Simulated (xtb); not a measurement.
xtb input (GFN2-xTB):

```bash
xtb mol.xyz --gfn 2 --sp --chrg 0 --uhf 2
```
mol.xyz:
```
1

Sr     0.00000000     0.00000000     0.00000000
```

From its output:

```
[ERROR] Program stopped due to fatal error
-3- Single point calculation terminated
-2- xtb_calculator_singlepoint: Electronic structure method terminated
-1- scf: Self consistent charge iterator did not converge
########################################################################
```

The run did not converge; its last values are not results.
